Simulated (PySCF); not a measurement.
CH₄Cl₂InN, SMILES C[NH][In]([Cl])[Cl].

Coordinates come from a r2SCAN-D4/def2-SVP optimisation. The structure was generated by enumeration; whether it is a known compound was not checked. The def2 effective core potentials stand for the cores of In; spin–orbit coupling is left out. Other conformers were not sampled.

Calculation: TDA-PBE/def2-SVPD (PySCF).

Vertical excitations. The molecule is in vacuum.

Question: List the lowest excited states. (Estimate from the structure and the level; the computed values follow.)

Answer: 
| state | energy (eV) | λ (nm) | f | main pairs |
|---|---|---|---|---|
| S1 | 3.05 | 406 | 0.022 | HOMO→LUMO 96 % |
| S2 | 4.53 | 274 | 0.001 | HOMO−2→LUMO 56 %, HOMO→LUMO+1 42 % |
| S3 | 4.55 | 273 | 0.016 | HOMO−1→LUMO 90 % |
| S4 | 4.60 | 269 | 0.004 | HOMO−3→LUMO 91 % |
| S5 | 4.82 | 257 | 0.077 | HOMO−2→LUMO 37 %, HOMO→LUMO+1 36 %, HOMO−5→LUMO 14 %, HOMO−4→LUMO 8 % |
| S6 | 4.99 | 249 | 0.037 | HOMO−4→LUMO 91 % |
| S7 | 5.65 | 219 | 0.004 | HOMO→LUMO+2 94 % |
| S8 | 5.79 | 214 | 0.000 | HOMO−1→LUMO+1 99 % |
| S9 | 5.82 | 213 | 0.029 | HOMO−2→LUMO+1 63 %, HOMO−5→LUMO 21 % |
| S10 | 5.87 | 211 | 0.007 | HOMO→LUMO+3 86 % |
| T1 | 2.52 | 491 | 0 | HOMO→LUMO 99 % |
| T2 | 3.87 | 320 | 0 | HOMO→LUMO+1 99 % |
| T3 | 4.22 | 294 | 0 | HOMO−1→LUMO 99 % |
| T4 | 4.29 | 289 | 0 | HOMO−2→LUMO 99 % |
Triplets are in the Tamm–Dancoff approximation.
